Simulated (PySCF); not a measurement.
## Zero-point energy and free energy from harmonic frequencies

System: CH5B (SMILES BC), singlet, at the geometry optimised at the base level. Level: HF/def2-SVP, frequencies (PySCF). Sums are taken with unrounded values, so a last digit can differ.

Electronic energy -65.396338 Eh; harmonic frequencies (cm⁻¹, unscaled): 142, 629, 720, 996, 1134, 1150, 1329, 1441, 1535, 1574, 2663, 2738, 3131, 3224, 3273. At 298.15 K and 1 atm the ideal-gas enthalpy is -65.333047 Eh and the entropy 59.26 cal/(mol K).

### Question
Work out the zero-point energy, the thermal part of the enthalpy and the Gibbs energy.

### Answer
The frequencies add up to 25680 cm⁻¹; half of that over 219474.6 cm⁻¹/Eh is 0.05850 Eh = 36.71 kcal/mol (the program: 36.71). H - E - ZPE = 3.00 kcal/mol comes from translation, rotation, pV and thermally filled vibrations (RT = 0.592 kcal/mol). TS = 298.15 × 59.26/1000 = 17.67 kcal/mol = 0.02815 Eh, so G = H - TS = -65.36120 Eh.
